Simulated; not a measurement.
Reactions of `ClC[SiH2][SeH]`.

Computed with an electronic-structure code on PBE0-D4/def2-TZVP structures; ΔE is electronic, products minus reactants. CBS: MP2 limit from def2 TZ/QZ plus the TZ coupled-cluster correction, frozen cores. This one scheme is used for every species. Elements past krypton have def2 core potentials. For Se, Te outer-core shells are correlated without core-valence functions, which leaves a few kJ/mol of doubt a bond. Scalar relativity is left out up to krypton. Each species was taken in one conformer, which may not be the lowest.

**Question.** Order these by ΔE at CCSD(T)/CBS, lowest first. (Estimate.)
A. `ClC[SiH2][SeH]` + H₂O → `O[SiH2]CCl` + H₂Se
B. `ClC[SiH2][SeH]` → `C[Se][SiH2]Cl`
C. `ClC[SiH2][SeH]` + `NC(=O)CO` → `NC(=O)[SiH2]CCl` + `OC[SeH]`
D. `ClC[SiH2][SeH]` + H₂S → `SC[SiH2][SeH]` + HCl
E. `ClC[SiH2][SeH]` + H₂Te → `[SeH][SiH2][TeH]` + `CCl`
F. `ClC[SiH2][SeH]` + H₂O → `OC[SiH2][SeH]` + HCl
G. `ClC[SiH2][SeH]` + `CC(F)(F)Cl` → `CC(F)(F)[SeH]` + `ClC[SiH2]Cl`
H. `ClC[SiH2][SeH]` + CH₃NH₂ → `CN[SiH2]CCl` + H₂Se

**Answer.** B (-1.28 eV), E (-0.70 eV), G (-0.36 eV), A (-0.26 eV), D (-0.13 eV), H (+0.14 eV), F (+0.49 eV), C (+1.18 eV).

Largest T1 diagnostic: 0.014, for `NC(=O)[SiH2]CCl`.

Wall times of runs on species here: PBE0-D4/def2-TZVP vibrational analysis (16 runs), 0.8 s to 4.2 min each. They ran on 2 to 4 threads of various AMD EPYC, Arm Neoverse and Intel Xeon processors (where recorded). Some shared hosts; development build.
